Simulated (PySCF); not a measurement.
## Ionisation energy of Fm⁶⁰⁺ by level of theory

Fm⁶⁰⁺ [Kr] 4d4 [4d3/2^4, M_J = 0] → Fm⁶¹⁺ [Kr] 4d3 [4d3/2^3, M_J = 3/2], as a difference of total energies. Computed with PySCF 2.14 in an even-tempered Gaussian basis (16 s from 11 bohr⁻², ratio 2.8; 14 p from 14 bohr⁻², ratio 2.8; 9 d from 14 bohr⁻², ratio 2.8; 3 f from 52 bohr⁻², ratio 3), with the two-component X2C-1e Hamiltonian. Correlated levels: [Ar] 3d10 frozen; the 90 highest virtual spinors dropped. "Screened" scales the spin-orbit matrix elements by Boettger's factors to mimic the two-electron term; Breit and QED terms are absent.

```json
{"method": "GHF (spin-free)", "ionisation energy (eV)": "3941.1"}
{"method": "GMP2 (spin-free)", "ionisation energy (eV)": "3941.0"}
{"method": "GHF (screened spin-orbit)", "ionisation energy (eV)": "3988.1"}
{"method": "GMP2 (screened spin-orbit)", "ionisation energy (eV)": "3988.6"}
```

Breit and QED terms and the two-electron picture change are absent.

The spin-free rows relax to the high-spin LS determinant and lack the spin-orbit shift.

The labels give the starting determinants; with spin-orbit coupling the two ends relaxed to ⟨J²⟩ = 0.00, ⟨L²⟩ = 2.73, ⟨S²⟩ = 2.73 and ⟨J²⟩ = 3.75, ⟨L²⟩ = 7.69, ⟨S²⟩ = 2.31.

For comparison: 3986 ± 10 eV (theoretical estimate listed by NIST; NIST Atomic Spectra Database, ionization energies).
